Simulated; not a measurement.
`N#CS[SiH3]` → C• + 3 H• + N• + S• + Si•  (atomization)

Program: an electronic-structure code. Geometries: PBE0-D4/def2-TZVP. ΔE: electronic, gas phase. CCSD(T)/CBS is the MP2 limit (def2-TZVPP, def2-QZVPP) plus CCSD(T) − MP2 in def2-TZVPP, frozen cores. This one scheme is used for every species, atoms too. For atomizations the MP2-based limit and the directly extrapolated one differ by several kJ/mol either way, and by 10 to 25 for some Ge, Se and Sn compounds, so smaller differences from it don't rank the levels. Functionals use def2-TZVPP. B3LYP here is the variant with VWN-RPA as its local correlation; programs differ in this. No spin–orbit coupling; open shells (•) take unrestricted orbitals. Spin–orbit coupling would lower the free atoms: a little for C, S, Si.

CCSD(T)/CBS gives +2492.3 kJ/mol.

(1) Another level gave +2494.6 kJ/mol. Which?
A. CAM-B3LYP-D4/def2-TZVPP
B. B97M-V/def2-TZVPP
C. B3LYP/def2-TZVPP
D. revPBE/def2-TZVPP

(2) What do rigid-rotor, harmonic-oscillator terms from PBE0-D4/def2-TZVP frequencies (298.15 K, 1 bar) make of the CCSD(T)/CBS value? (An estimate is asked.)

Largest T1 diagnostic among the species: 0.014.

Results:

(1) A. CAM-B3LYP-D4 2494.6, B3LYP 2473.7, B97M-V 2511.7, revPBE 2461.7 kJ/mol.

(2) The calculation gave: ΔZPE = -92.1 kJ/mol, ΔH = +2426.4 kJ/mol, ΔS = 678 J/(mol·K), ΔG = +2224.2 kJ/mol. Open shells count their whole term as degenerate.

Leaving LDA and LC-ωPBE aside and taking each functional with its dispersion term where it has one, the values, not all of them listed here, spread over 174.8 kJ/mol, from BHLYP-D4 to PBE-D4. LDA lies +321.5 kJ/mol from PBE without D4, its usual overbinding. From r2SCAN to r2SCAN0 (25 % exact exchange), in def2-TZVPP and without D4, ΔE moves by −65.7 kJ/mol: exact exchange takes away binding that semilocal exchange gives to molecules.

Wall-clock times of runs on species here (7 atoms): LC-wPBE/def2-TZVPP single point, 1.8 s; PBE-D4/def2-TZVPP single point, 2.1 s; CAM-B3LYP-D4/def2-TZVPP single point, 2.3 s; B97M-V/def2-TZVPP single point, 4.2 s; PBE0-D4/def2-TZVP relaxation, 17 s; PBE0-D4/def2-TZVP vibrational analysis, 98 s. They ran on 2 threads of Intel Xeon Platinum 8488C. The hosts were shared with other jobs. The program was a development build.
